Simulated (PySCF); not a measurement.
One of the candidates below gave these computed data.

All candidates are CH14N2OSi4.

| technique | computed result |
| --- | --- |
| 13C NMR | chemical shifts (computed TMS as zero) by class: 27.8 (1 C) ppm [GIAO PBE0/pcSseg-1] |
| Dipole | 1.18 D [PBE0/pcSseg-1] |
| Rotational structure | rotational constants A, B, C: 2.284, 0.441, 0.383 GHz [GFN2-xTB] |
| NMR, other nuclei | isotropic shieldings of nuclei other than C and H, by class: 249 (1 N), 265 (1 N), 288 (1 O), 380 (1 Si), 384 (1 Si), 402 (2 Si) ppm [GIAO PBE0/pcSseg-1] |
| 1H NMR | chemical shifts (computed TMS as zero) by class: 5.30 (2 H), 5.29 (2 H), 4.77 (6 H), 2.76 (3 H), 0.23 (1 H) ppm [GIAO PBE0/pcSseg-1] |

The electronic properties come from PySCF, for the isolated species, density fitting. Levels stand in brackets. Geometry: GFN2-xTB, one conformer, isolated molecule. Each NMR value is the plain mean over a class of atoms that symmetry, rotation or inversion makes alike.

Task: Which candidate is it?
A. `C[SiH2]N([SiH3])[Si@](N)(O)[SiH3]`
B. `C[SiH2][Si@](N)(O)N([SiH3])[SiH3]`
C. `C[SiH2]N([SiH2]N)[SiH2]O[SiH3]`
D. `N[SiH2]O[SiH2]N([SiH3])C[SiH3]`
E. `CN[SiH2]O[SiH2]N([SiH3])[SiH3]`

Result: E. It is `CN[SiH2]O[SiH2]N([SiH3])[SiH3]`. Numbering: `[CH3:1][NH:2][SiH2:3][O:4][SiH2:5][N:6]([SiH3:7])[SiH3:8]`. Its formula, CH14N2OSi4, gives 0 degrees of unsaturation, so no ring and no π bond. The one carbon: N-methyl carbon [C1] (27.8 ppm). Hydrogen classes from least to most shielded: 2 H on an oxygen-bound silicon, Si3 (5.30 ppm), 2 H on an oxygen-bound silicon, Si5 (5.29 ppm), 6 H on 2 SiH3 silicons, Si7/Si8 (4.77 ppm), 3 H on an N-methyl carbon, C1 (2.76 ppm), 1 H on a silicon-bound nitrogen, N2 (0.23 ppm). The other shieldings belong to: 249 ppm, silicon-bound nitrogen [N2]; 265 ppm, nitrogen bridging silicon atoms [N6]; 288 ppm, siloxane oxygen [O4]; 380 ppm, oxygen-bound silicon [Si5]; 384 ppm, oxygen-bound silicon [Si3]; 402 ppm, SiH3 silicon [Si7/Si8]. The optimised geometry has point group C1 and is an asymmetric top.

The others, at the same levels:
- `C[SiH2][Si@](N)(O)N([SiH3])[SiH3]` fails: its computed 13C shifts are -9.5 (1 C) ppm, 1H shifts are 4.70 (6 H), 3.94 (1 H), 3.70 (1 H), 2.20 (1 H), 0.91 (2 H), 0.09 (3 H) ppm and rotational constant A is 1.343 GHz (against 2.284 GHz).
- `C[SiH2]N([SiH2]N)[SiH2]O[SiH3]` fails: its computed 13C shifts are -2.7 (1 C) ppm, 1H shifts are 5.29 (2 H), 5.19 (2 H), 5.14 (3 H), 4.77 (2 H), 0.57 (2 H), 0.35 (3 H) ppm and rotational constant A is 1.735 GHz (against 2.284 GHz).
- `C[SiH2]N([SiH3])[Si@](N)(O)[SiH3]` fails: its computed 13C shifts are 0.6 (1 C) ppm, 1H shifts are 5.20 (1 H), 4.79 (1 H), 4.66 (3 H), 3.35 (3 H), 2.04 (1 H), 0.92 (2 H), 0.28 (3 H) ppm and rotational constant A is 1.266 GHz (against 2.284 GHz).
- `N[SiH2]O[SiH2]N([SiH3])C[SiH3]` fails: its computed 13C shifts are 32.5 (1 C) ppm, 1H shifts are 5.26 (2 H), 4.91 (2 H), 4.64 (3 H), 3.87 (3 H), 3.25 (2 H), 1.39 (2 H) ppm and rotational constant A is 1.407 GHz (against 2.284 GHz).

Each candidate is one conformer, not necessarily the lowest. The conformers computed, where there is a choice (atom-mapped SMILES and torsion angles):
- `[CH3:1][NH:2][SiH2:3][O:4][SiH2:5][N:6]([SiH3:7])[SiH3:8]`: C1–N2–Si3–O4 -177°, N2–Si3–O4–Si5 -150°, Si3–O4–Si5–N6 -177°, O4–Si5–N6–Si7 179°
- `[CH3:1][SiH2:2][Si@:3]([NH2:4])([OH:5])[N:6]([SiH3:7])[SiH3:8]`: C1–Si2–Si3–N4 30°, Si2–Si3–N6–Si7 106°, H–N4–Si3–Si2 -55°, H–N4–Si3–Si2 79°, H–O5–Si3–Si2 -178°
- `[CH3:1][SiH2:2][N:3]([SiH3:4])[Si@:5]([NH2:6])([OH:7])[SiH3:8]`: C1–Si2–N3–Si4 92°, Si2–N3–Si5–N6 105°, H–N6–Si5–N3 -177°, H–N6–Si5–N3 49°, H–O7–Si5–N3 58°

The conformers of `C[SiH2]N([SiH2]N)[SiH2]O[SiH3]` and `N[SiH2]O[SiH2]N([SiH3])C[SiH3]` aren't listed.

Run times: 5 timed runs behind this (PBE0/pcSseg-1 NMR shielding; inputs of 22 atoms) took 37 to 46 s of wall time each (median 39 s), on one thread of Intel Xeon 6975P-C. The hosts were shared with other jobs, which can slow a run.
